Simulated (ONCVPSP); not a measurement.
## How hard is this Fm (Z = 100) ONCV potential?

fermium (Fm), optimised norm-conserving Vanderbilt (ONCV), made with ONCVPSP 4.0.1 (PBE, scalar-relativistic). Core [Xe] 4f14 5d10, reference 5f12 6s2 6p6 7s2. Waves: 6s+7s: rc 2.25 bohr, ncon 4, nbas 8, qcut 4.2 1/bohr, 2 projectors; 6p: rc 1.60 bohr, ncon 4, nbas 9, qcut 5.7 1/bohr, 1 projector; d scattering state at 0.42 Ha: rc 2.35 bohr, ncon 4, nbas 8, qcut 3.5 1/bohr, 3 projectors, debl 2.7 Ha; 5f: rc 1.40 bohr, ncon 3, nbas 8, qcut 13.6 1/bohr, 2 projectors, debl 0.3 Ha. Local part: polynomial inside 0.90 bohr (lpopt 5, dvloc0 1 Ha). Core correction: Teter function fitted to the true core (icmod 2), fcfact 0.45.

In the d channel the program set the typed energies aside and used 0.050, 2.750, 5.450 Ha.

**Question.** For each optimised wave give the share of its norm inside rc, the residual kinetic energy above qcut (Ha) and the cutoffs (Ha) for errors of 10, 1, 0.1 and 0.01 mHa per electron.

**Answer.**

```tsv
wave	norm inside rc	residual KE	10 mHa	1 mHa	0.1 mHa	0.01 mHa
6s	0.982	9.5e-05	3.4	4.5	9.2	33.2
7s	0.091	2.3e-04	2.7	6.1	13.5	41.7
6p	0.548	1.3e-03	12.0	17.6	92.2	109.7
d projector 1	0.448	1.4e-03	4.6	6.5	14.7	37.8
d projector 2	0.180	2.6e-02	6.5	7.7	22.8	51.0
d projector 3	0.121	6.5e-01	9.5	13.1	25.5	47.4
5f	0.769	2.3e-07	55.0	65.1	73.4	79.9
f projector 2	0.002	1.0e-10	13.0	33.1	47.7	59.4
```

The occupied waves need 65 Ha and 92 Ha for 1 and 0.1 mHa. Rows with under 1 % of the norm inside rc give no meaningful cutoff. Note: ghosts flagged at negative energy: s at -363.5 eV, p at -275.0 eV, f at -212.5 eV; GHOST(+) flagged for d at 124.6 eV. A true bound ghost makes a file unfit for plane-wave use. 1 of 4 tests not solved or not reliable.

Run time: the ONCVPSP run behind this needed 4.5 s of wall time on one thread (processor not recorded).
